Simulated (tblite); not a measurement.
Compound: C3H9BrSi3.
Atom-mapped SMILES: `[CH:1]#[C:2][Si@H:3]([Br:4])[SiH2:5][CH2:6][SiH3:7]` (hydrogens: H8 on C1; H9 on Si3; H10, H11 on Si5; H12, H13 on C6; H14, H15, H16 on Si7)

Computed with GFN2-xTB (tblite), gas phase: L-BFGS steps from a force-field or distance-geometry start until the largest atomic force falls under 0.01 eV/Å.

Step 22: E = -550.5817 eV
```
atom  x, y, z in Å  |  force x, y, z in eV/Å
C1      4.2330   -0.0517   -0.7731    0.054  -0.013  -0.012
C2      3.1504    0.0846   -0.2693   -0.006   0.001   0.014
Si3     1.4557    0.2426    0.4443   -0.042   0.016   0.000
Br4     1.5751   -0.8483    2.4200    0.008  -0.014  -0.005
Si5    -0.1469   -0.7094   -0.9241   -0.027  -0.037  -0.033
C6     -1.8133   -0.7567   -0.0109    0.009  -0.012  -0.010
Si7    -2.5603    0.9635    0.3263   -0.024  -0.040   0.022
H8      5.1855   -0.1637   -1.2041    0.037  -0.003  -0.008
H9      1.3413    1.6289    0.9011   -0.010   0.006  -0.015
H10    -0.2490    0.1057   -2.1436   -0.003   0.000   0.029
H11     0.2490   -2.0624   -1.3488   -0.010   0.018   0.047
H12    -1.6954   -1.2964    0.9327   -0.007   0.054  -0.043
H13    -2.5212   -1.3421   -0.6008    0.017   0.040   0.010
H14    -2.7129    1.6600   -0.9569    0.000  -0.006   0.052
H15    -3.8609    0.8355    0.9875    0.040  -0.003  -0.022
H16    -1.6376    1.7188    1.1842   -0.036  -0.009  -0.025
```

Step 23: E = -550.5825 eV
```
atom  x, y, z in Å  |  force x, y, z in eV/Å
C1      4.2350   -0.0527   -0.7721    0.029  -0.009   0.002
C2      3.1501    0.0816   -0.2723    0.020   0.005   0.002
Si3     1.4559    0.2431    0.4397   -0.048  -0.004   0.034
Br4     1.5798   -0.8483    2.4177    0.003  -0.006  -0.025
Si5    -0.1478   -0.7087   -0.9262   -0.014  -0.030  -0.029
C6     -1.8126   -0.7542   -0.0116    0.006   0.026  -0.023
Si7    -2.5639    0.9634    0.3286   -0.014  -0.020   0.014
H8      5.1891   -0.1633   -1.1984    0.054  -0.007  -0.019
H9      1.3427    1.6276    0.8997   -0.010   0.022  -0.015
H10    -0.2452    0.1006   -2.1500   -0.010   0.000   0.033
H11     0.2471   -2.0639   -1.3426   -0.007   0.007   0.039
H12    -1.6948   -1.2918    0.9323   -0.007   0.029  -0.034
H13    -2.5187   -1.3378   -0.6040   -0.003   0.018   0.015
H14    -2.7177    1.6634   -0.9531    0.000  -0.013   0.061
H15    -3.8644    0.8300    0.9897    0.043  -0.001  -0.023
H16    -1.6423    1.7200    1.1876   -0.043  -0.015  -0.029
```

Step 24: E = -550.5832 eV
```
atom  x, y, z in Å  |  force x, y, z in eV/Å
C1      4.2375   -0.0538   -0.7711    0.000  -0.004   0.018
C2      3.1503    0.0786   -0.2752    0.041   0.010  -0.009
Si3     1.4554    0.2435    0.4357   -0.028  -0.021   0.046
Br4     1.5844   -0.8484    2.4150   -0.002   0.001  -0.039
Si5    -0.1490   -0.7084   -0.9287    0.007  -0.012  -0.013
C6     -1.8117   -0.7513   -0.0127    0.001   0.054  -0.033
Si7    -2.5676    0.9628    0.3311    0.002   0.003   0.001
H8      5.1936   -0.1630   -1.1933    0.052  -0.010  -0.020
H9      1.3436    1.6267    0.8980   -0.009   0.032  -0.015
H10    -0.2417    0.0958   -2.1557   -0.016   0.003   0.028
H11     0.2450   -2.0651   -1.3357   -0.002  -0.016   0.025
H12    -1.6942   -1.2869    0.9313   -0.003  -0.001  -0.019
H13    -2.5164   -1.3333   -0.6068   -0.027  -0.007   0.013
H14    -2.7223    1.6666   -0.9485   -0.003  -0.014   0.056
H15    -3.8669    0.8245    0.9912    0.029  -0.004  -0.016
H16    -1.6476    1.7208    1.1901   -0.041  -0.015  -0.024
```

Step 25: E = -550.5838 eV
```
atom  x, y, z in Å  |  force x, y, z in eV/Å
C1      4.2401   -0.0549   -0.7702   -0.015   0.000   0.025
C2      3.1508    0.0764   -0.2777    0.047   0.013  -0.011
Si3     1.4546    0.2434    0.4335    0.008  -0.023   0.032
Br4     1.5881   -0.8488    2.4123   -0.005   0.000  -0.037
Si5    -0.1498   -0.7082   -0.9308    0.025   0.005   0.006
C6     -1.8111   -0.7483   -0.0142   -0.005   0.055  -0.034
Si7    -2.5704    0.9622    0.3330    0.012   0.019  -0.008
H8      5.1983   -0.1630   -1.1895    0.030  -0.009  -0.013
H9      1.3440    1.6267    0.8962   -0.009   0.029  -0.016
H10    -0.2393    0.0919   -2.1597   -0.019   0.008   0.018
H11     0.2432   -2.0663   -1.3295    0.002  -0.036   0.013
H12    -1.6938   -1.2827    0.9299    0.000  -0.019  -0.010
H13    -2.5150   -1.3296   -0.6088   -0.042  -0.022   0.010
H14    -2.7262    1.6689   -0.9435   -0.006  -0.006   0.036
H15    -3.8682    0.8200    0.9921    0.005  -0.007  -0.003
H16    -1.6528    1.7212    1.1919   -0.028  -0.007  -0.009
```

Question: Estimate the geometry and energy of step 26. (The exact step hangs on the optimiser's Hessian estimate; all steps are aligned on step 25, rigid shifts and turns removed.)

Answer: E = -550.5842 eV, largest force 0.048 eV/Å
```
atom  x, y, z in Å  |  force x, y, z in eV/Å
C1      4.2423   -0.0558   -0.7693   -0.009   0.001   0.022
C2      3.1516    0.0753   -0.2796    0.036   0.016  -0.005
Si3     1.4544    0.2430    0.4328    0.038  -0.008   0.006
Br4     1.5905   -0.8491    2.4097   -0.006  -0.005  -0.024
Si5    -0.1499   -0.7080   -0.9321    0.031   0.009   0.019
C6     -1.8109   -0.7456   -0.0158   -0.009   0.030  -0.026
Si7    -2.5721    0.9620    0.3342    0.011   0.021  -0.009
H8      5.2020   -0.1631   -1.1871    0.004  -0.008  -0.002
H9      1.3440    1.6274    0.8945   -0.007   0.018  -0.018
H10    -0.2380    0.0893   -2.1622   -0.020   0.012   0.010
H11     0.2419   -2.0677   -1.3249    0.004  -0.043   0.007
H12    -1.6935   -1.2799    0.9285    0.002  -0.022  -0.013
H13    -2.5150   -1.3274   -0.6099   -0.042  -0.022   0.010
H14    -2.7291    1.6705   -0.9394   -0.010   0.007   0.009
H15    -3.8687    0.8167    0.9925   -0.013  -0.010   0.007
H16    -1.6570    1.7213    1.1929   -0.010   0.004   0.007
```

The energy changes by -0.0004 eV. The first-order estimate −F·Δx gives -0.0006 eV and the mean of the old and new forces, exact on a quadratic surface, -0.0004 eV. The step makes an angle of 72° with the force vector and moves no atom by more than 0.005 Å.

The cost below is that of the whole relaxation. The run took 1.0 s wall on an Arm Neoverse N1 with one thread, no GPU (shared host).
